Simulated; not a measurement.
Reactions of `[CH3][SnH2][N]=C=O`.

Gas-phase electronic energies from the program, PBE0-D4/def2-TZVP geometries. CCSD(T)/CBS adds triple-zeta CCSD(T) − MP2 to the extrapolated MP2 energy (def2 sets, frozen cores). This one scheme is used for every species. Functionals use def2-TZVPP. def2 core potentials past Kr. For Sn, W outer-core shells are correlated without core-valence functions, which leaves a few kJ/mol of doubt a bond. One conformer a species, not always the lowest.

| reaction | ωB97X-V (kcal/mol) | B2PLYP (kcal/mol) | HF/CBS(def2) (kcal/mol) | PBE0-D4 (kcal/mol) | CCSD(T)/CBS(def2) (kcal/mol) |
| --- | --- | --- | --- | --- | --- |
| `[CH3][SnH2][N]=C=O` + `[SiH]S` → `O=C=[N][SnH3]` + `C[Si]S` | -2.0 | -1.2 | -1.6 | -2.3 | -0.4 |
| `[CH3][SnH2][N]=C=O` + `C#C` → `C#[C][SnH2][CH3]` + `N=C=O` | 8.7 | 8.6 | 11.6 | 7.5 | 8.6 |
| `[CH3][SnH2][N]=C=O` + `[O]=[W](=[O])([OH])[F]` → `C[O][W](=[O])(=[O])[F]` + `O=C=[N][SnH3]` | 16.8 | 17.3 | 14.2 | 17.7 | 19.8 |
| `[CH3][SnH2][N]=C=O` + `C[SiH3]` → `C[SiH2][SnH2][CH3]` + `N=C=O` | 8.4 | 9.0 | 15.1 | 4.6 | 7.8 |
| `[CH3][SnH2][N]=C=O` + `O[SiH2][SiH2]O` → `CO[SiH2][SiH2]O` + `O=C=[N][SnH3]` | 19.8 | 20.7 | 16.5 | 20.8 | 23.1 |
| `[CH3][SnH2][N]=C=O` + HCl → `[CH3][SnH2][Cl]` + `N=C=O` | -10.7 | -10.5 | -10.4 | -11.8 | -9.9 |

Largest T1 diagnostic: 0.023, for `[O]=[W](=[O])([OH])[F]`.

Wall times of runs on species here: PBE0-D4/def2-TZVP vibrational analysis (13 runs), 1.5 s to 3 min each. They ran on 2 to 4 threads of various AMD EPYC and Arm Neoverse processors (where recorded), plus one NVIDIA H100 GPU for one of the runs. Some shared hosts and GPUs; development build.
